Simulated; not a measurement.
Calculated with an electronic-structure code (gas phase, PBE0-D4/def2-TZVP geometries, no zero-point term in ΔE). CCSD(T)/CBS is the MP2 limit (def2-TZVPP, def2-QZVPP) plus CCSD(T) − MP2 in def2-TZVPP, frozen cores. DFT in def2-TZVPP. B3LYP here is the variant with VWN-RPA as its local correlation; programs differ in this. Each species was taken in one conformer, which may not be the lowest.

`OC(O)(F)[SiH3]` + `[OH][Al]([SH])[Cl]` → `[SiH3][O][Al]([SH])[Cl]` + `OC(O)F`  (ligand exchange at the Si–C bond)

`OC(O)(F)[SiH3]`:

Cartesian coordinates in Å:
```
O 1.422 0.453 -0.597
C 0.187 -0.146 -0.578
O 0.283 -1.535 -0.549
F -0.459 0.100 -1.766
Si -0.849 0.593 0.870
H 1.932 0.054 -1.318
H 0.779 -1.779 0.238
H -2.225 0.054 0.761
H -0.849 2.073 0.800
H -0.223 0.133 2.138
```

`[OH][Al]([SH])[Cl]`:

Cartesian coordinates in Å:
```
O 1.707 -0.401 0.042
Al 0.062 -0.061 0.097
S -0.814 0.953 -1.598
Cl -1.111 -0.594 1.745
H 2.186 -0.844 0.740
H -2.031 0.948 -1.026
```

`[SiH3][O][Al]([SH])[Cl]`:

```xyz
9

Si   -0.394   -1.652    0.464
O     0.005   -0.139    0.010
Al    0.685    1.214   -0.689
S    -0.028    3.194   -0.201
Cl    2.244    1.031   -2.056
H     0.820   -2.399    0.883
H    -1.343   -1.587    1.606
H    -1.042   -2.366   -0.667
H    -0.947    2.704    0.650
```

`OC(O)F`:

Cartesian coordinates in Å:
```
O -1.119 -0.331 -0.266
C 0.251 -0.156 -0.263
O 0.703 0.531 0.830
F 0.510 0.536 -1.404
H -1.353 -0.836 0.518
H 0.807 -1.098 -0.300
H 0.201 1.354 0.886
```

```json
{"level": "PBE-D4", "ΔE (kJ/mol)": "-120.6"}
{"level": "B3LYP-D4", "ΔE (kJ/mol)": "-140.3"}
{"level": "ωB97X-V", "ΔE (kJ/mol)": "-138.2"}
{"level": "ωB97M-V", "ΔE (kJ/mol)": "-136.8"}
{"level": "PBE0", "ΔE (kJ/mol)": "-134.3"}
{"level": "HF/def2-TZVPP", "ΔE (kJ/mol)": "-174.8"}
{"level": "MP2/def2-QZVPP", "ΔE (kJ/mol)": "-146.3"}
{"level": "HF/CBS(def2)", "ΔE (kJ/mol)": "-177.0"}
```

(1) What does CCSD(T)/CBS give? (An estimate is asked.)

Largest T1 diagnostic among the species: 0.013.

## Answers

(1) The calculation gave: -141.1 kJ/mol. The listed levels differ from it by 20.5, 0.8, 2.9, 4.3, 6.8, -33.7, -5.2, -35.9 kJ/mol.

From PBE to PBE0 (25 % exact exchange), in def2-TZVPP and without D4, ΔE moves by −12.6 kJ/mol. In def2-TZVPP, CCSD(T) changes the Hartree–Fock value by +30.4 kJ/mol (the triples alone add +4.9 kJ/mol) and MP2 changes it by +27.3 kJ/mol.

CCSD(T)/CBS has its own doubt, a few kJ/mol and more with outer-core shells, so smaller differences from it don't rank the levels.

Wall times of runs on species here (6 to 10 atoms): PBE-D4/def2-TZVPP single point (4 runs), 1.1 to 2 s each; B3LYP-D4/def2-TZVPP single point (4 runs), 1.9 to 4 s each; wB97X-V/def2-TZVPP single point (4 runs), 3 to 6.5 s each; wB97M-V/def2-TZVPP single point (4 runs), 4.4 to 8.5 s each; PBE0-D4/def2-TZVP relaxation (4 runs), 11 to 20 s each; PBE0-D4/def2-TZVP vibrational analysis (3 runs), 50 to 85 s each. They ran on 2 to 4 threads of various AMD EPYC and Arm Neoverse processors (where recorded). Some hosts were shared, so the times are rough. The program was a development build.
